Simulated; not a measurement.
Reactions of C6H5F3Zr, SMILES `[F][Zr]([F])([F])[c]1ccccc1`.

Gas-phase electronic energies from the program, PBE0-D4/def2-TZVP geometries. CBS: MP2 limit from def2 TZ/QZ plus the TZ coupled-cluster correction, frozen cores. This one scheme is used for every species. def2 core potentials past Kr. For Br, Se, Zr outer-core shells are correlated without core-valence functions, which leaves a few kJ/mol of doubt a bond. Scalar relativity is left out up to krypton. One conformer a species, not always the lowest.

Problem. Order these by ΔE at CCSD(T)/CBS, lowest first. (Estimate.)
A. `[F][Zr]([F])([F])[c]1ccccc1` + `N=C=O` → `O=C=[N][Zr]([F])([F])[F]` + `c1ccccc1`
B. `[F][Zr]([F])([F])[c]1ccccc1` + `CC(C)(C)N` → `CC(C)(C)[NH][Zr]([F])([F])[F]` + `c1ccccc1`
C. `[F][Zr]([F])([F])[c]1ccccc1` + NH₃ → `[NH2][Zr]([F])([F])[F]` + `c1ccccc1`
D. `[F][Zr]([F])([F])[c]1ccccc1` + H₂Se → `[F][Zr]([F])([F])[SeH]` + `c1ccccc1`
E. `[F][Zr]([F])([F])[c]1ccccc1` + HBr → `[F][Zr]([F])([F])[Br]` + `c1ccccc1`

Solution. E (-2.03 eV), A (-1.74 eV), D (-1.38 eV), B (-1.20 eV), C (-1.02 eV).

Largest T1 diagnostic: 0.018, for `O=C=[N][Zr]([F])([F])[F]`.

Wall times of runs on species here: PBE0-D4/def2-TZVP vibrational analysis (10 runs), 3.5 s to 5.1 min each. They ran on 2 to 4 threads of various AMD EPYC and Arm Neoverse processors (where recorded), plus one NVIDIA H100 GPU for one of the runs. Some shared hosts and GPUs; development build.
